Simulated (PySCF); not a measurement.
**Steps of a relaxation of Ra(NC)2**

Ra(NC)2 (singlet). PySCF 2.14.0, RKS PBE0, Ra CRENBL with ECP78, N def2-SVP, C def2-SVP; non-relativistic Hamiltonian with scalar-relativistic core potentials where named; density fitting; no spin-orbit coupling. Origin of the start: template. Columns: position (Å) and force (eV/Å). Energies are counted from the last step; some of the 9 steps are shown. Forces carry noise of the integration grid, about 0.01 to 0.03 eV/Å.

Run from Python with OMP_NUM_THREADS=2. Where DIIS fails, smearing, a level shift and second-order steps follow.
It took 18 s on 2 threads of Arm Neoverse V1, on a shared host, from the converged density of the start.

```xyz
5
step 0  E = 0.100 eV
Ra    0.0000    0.0000   -0.2470     0.00    0.00    0.52
N     2.4532    0.0000    0.8509    -0.79    0.00   -0.29
C     3.5303    0.0000    1.3329     0.11    0.00    0.02
N    -2.4532    0.0000    0.8509     0.79    0.00   -0.29
C    -3.5303    0.0000    1.3329    -0.11    0.00    0.02
```

```xyz
5
step 3  E = 0.015 eV
Ra    0.0000    0.0000   -0.2460     0.00    0.00   -0.16
N     2.3347    0.0000    0.8569     0.07    0.00    0.14
C     3.4200    0.0000    1.3265    -0.08    0.00   -0.06
N    -2.3347    0.0000    0.8569    -0.07    0.00    0.14
C    -3.4200    0.0000    1.3265     0.08    0.00   -0.06
```

```xyz
5
step 5  E = 0.003 eV
Ra    0.0000    0.0000   -0.3824     0.00    0.00    0.09
N     2.2528    0.0000    0.8888     0.12    0.00    0.07
C     3.3374    0.0000    1.3628    -0.22    0.00   -0.12
N    -2.2528    0.0000    0.8888    -0.12    0.00    0.07
C    -3.3374    0.0000    1.3628     0.22    0.00   -0.12
```

Problem. Where does the relaxation end?

Solution. It converges at step 8 in C2v:
```xyz
5
step 8  E = 0
Ra    0.0000    0.0000   -0.4049
N     2.2126    0.0000    0.9032
C     3.3022    0.0000    1.3597
N    -2.2126    0.0000    0.9032
C    -3.3022    0.0000    1.3597
```

Problem. How did the contacts change?

Solution. 
| contact | start (Å) | end (Å) |
| --- | --- | --- |
| Ra1–N2 (NC) | 2.688 | 2.570 |
| Ra1–N4 (NC) | 2.688 | 2.570 |
